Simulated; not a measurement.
Reactions of BClFH4NSi, SMILES `N[SiH](F)BCl`.

Computed with an electronic-structure code on PBE0-D4/def2-TZVP structures; ΔE is electronic, products minus reactants. CBS: MP2 limit from def2 TZ/QZ plus the TZ coupled-cluster correction, frozen cores. This one scheme is used for every species. Functionals use def2-TZVPP. Elements past krypton have def2 core potentials. For Se, Sn outer-core shells are correlated without core-valence functions, which leaves a few kJ/mol of doubt a bond. Scalar relativity is left out up to krypton. One conformer a species, not always the lowest.

```tsv
reaction	ωB97X-V (eV)	PBE0-D4 (eV)	r2SCAN-D4 (eV)
`N[SiH](F)BCl` + H₂S → `SBCl` + `N[SiH2]F`	-1.11	-1.13	-1.18
`N[SiH](F)BCl` + CH₃OH → `COBCl` + `N[SiH2]F`	-1.79	-1.73	-1.82
`N[SiH](F)BCl` + `N[SiH2]N` → `N[SiH2]N[SiH](N)F` + `BCl`	-1.10	-1.05	-1.11
`N[SiH](F)BCl` + `N[SiH](O)O` → `N[Si@H](F)O[Si@@H](N)O` + `BCl`	-1.66	-1.56	-1.67
`N[SiH](F)BCl` + `N[SiH](O)F` → `N[Si@@H](F)O[Si@@H](N)F` + `BCl`	-1.60	-1.49	-1.60
`N[SiH](F)BCl` + `[OH][SnH3]` → `N[SiH](F)[O][SnH3]` + `BCl`	-1.69	-1.58	-1.70
`N[SiH](F)BCl` + `B[SeH]` → `ClBB[SeH]` + `N[SiH2]F`	-0.15	-0.17	-0.18
`N[SiH](F)BCl` + NH₃ → `NBCl` + `N[SiH2]F`	-1.69	-1.66	-1.71
`N[SiH](F)BCl` + `BCC1CO1` → `B[SiH](F)BCl` + `NCC1CO1`	1.69	1.63	1.69
```

Problem. Give the CCSD(T)/CBS values in the same order. (Estimate.)

Solution. Computed: -1.13, -1.78, -1.13, -1.69, -1.63, -1.74, -0.16, -1.67, 1.74 eV.

Largest T1 diagnostic: 0.014, for `B[SiH](F)BCl`.

Wall-clock times of runs on species here (3 to 14 atoms): PBE0-D4/def2-TZVPP single point (22 runs), 0.25 to 19 s each on 2 to 4 threads, plus one NVIDIA H100 GPU for 2 of the runs; PBE0-D4/def2-TZVP vibrational analysis (15 runs), 2.9 s to 1.7 min each on 2 to 4 threads. They ran on various AMD EPYC, Arm Neoverse and Intel Xeon processors (where recorded). Some hosts and some GPUs were shared, and the program was a development build.
